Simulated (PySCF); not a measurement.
Molecule: SMILES CSc1ccoc1[S-], [C5H5OS2]-.

Bonds (- single, = double, # triple, : aromatic): C1-S2, S2-C3, C3:C4, C4:C5, C5:O6, O6:C7, C7-S8, C7:C3. C1 carries H9, H10, H11; C4 carries H12; C5 carries H13. Formal charges: S8 -1.

Total charge -1.

Frames of a GFN2-xTB Langevin trajectory at 400 K; GIAO PBE0/pcSseg-1 shieldings in PySCF 2.14, gas phase, non-relativistic; equivalent atoms averaged within each frame.

Referencing at the same level of theory: 13C (σref 186.93), 1H (σref 31.72) vs TMS; CS2 for 33S (σref 503.73); H2O for 17O (σref 336.08). The references are static minima.

**Question.** How do the shifts (ppm) fluctuate along the trajectory?

**Answer.** 
```
         time (fs)     C7     C5     C4     C3    C1   S8   S2     O6   H13   H12
optimised geometry  184.1  129.8  120.3  101.8  14.8  -53  -70  324.2  6.58  5.91
               250  188.8  128.5  118.5  110.8  13.8  -11  -70  323.3  7.44  5.75
               425  198.2  133.1  131.8  104.8  24.4    2  -52  335.9  6.44  7.14
               625  199.7  132.0  126.3  108.3  30.6    1  -28  328.1  7.70  6.03
               800  193.4  135.0  126.9  109.0  13.2  -35  -96  326.8  6.13  6.79
              1000  197.3  128.1  127.2  107.2  19.7  -18  -86  315.7  6.71  4.74
    mean of frames  195.5  131.4  126.1  108.0  20.3  -12  -66  325.9  6.88  6.09
standard deviation    4.4    3.0    4.8    2.2   7.3   15   27    7.3  0.66  0.94
```

5 frames give an uncertainty of the mean of about the standard deviation over 2.2 at best, since frames this close in time may not be independent; classical motion lacks zero-point vibration, and the reference would need the same averaging.

Timing: 6 timed runs behind this (PBE0/pcSseg-1 NMR shielding; inputs of 13 atoms) took 17 to 42 s of wall time each (median 17 s), on one thread of Arm Neoverse V2 or Intel Xeon Platinum 8259CL. The hosts were shared with other jobs.
